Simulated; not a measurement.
Reactions of C2H9GaO2Si, SMILES `C[O][Ga]([OH])[CH2][SiH3]`.

Calculated with an electronic-structure code (gas phase, PBE0-D4/def2-TZVP geometries, no zero-point term in ΔE). CCSD(T)/CBS is the MP2 limit (def2-TZVPP, def2-QZVPP) plus CCSD(T) − MP2 in def2-TZVPP, frozen cores. This one scheme is used for every species. No spin–orbit coupling; open shells (•) take unrestricted orbitals. For Br, Ga outer-core shells are correlated without core-valence functions, which leaves a few kJ/mol of doubt a bond. Scalar relativity is left out up to krypton. One conformer a species, not always the lowest. Close contacts that the SMILES don't draw, and that count in the energies: O···B 1.68 Å in `BCO`.

(1) Order these by ΔE at CCSD(T)/CBS, lowest first. (An estimate is asked.)
A. `C[O][Ga]([OH])[CH2][SiH3]` → `[CH2][SiH3]`• + `C[O][Ga][OH]`•
B. `C[O][Ga]([OH])[CH2][SiH3]` + `ClCCl` → `[SiH3]CC(Cl)Cl` + `C[O][GaH][OH]`
C. `C[O][Ga]([OH])[CH2][SiH3]` + `BCO` → `C[O][Ga]([OH])[OH]` + `BCC[SiH3]`
D. `C[O][Ga]([OH])[CH2][SiH3]` + HBr → `C[O][Ga]([OH])[Br]` + `C[SiH3]`

Largest T1 diagnostic: 0.017, for `C[O][Ga][OH]`•.

Results:

(1) D (-27.5 kcal/mol), C (-20.9 kcal/mol), B (+9.5 kcal/mol), A (+84.4 kcal/mol).

Wall times of runs on species here: PBE0-D4/def2-TZVP vibrational analysis (8 runs), 3.5 s to 9.2 min each. They ran on 2 to 4 threads of various AMD EPYC and Arm Neoverse processors (where recorded), plus one NVIDIA H100 GPU for 3 of the runs. Some shared hosts and GPUs; development build.
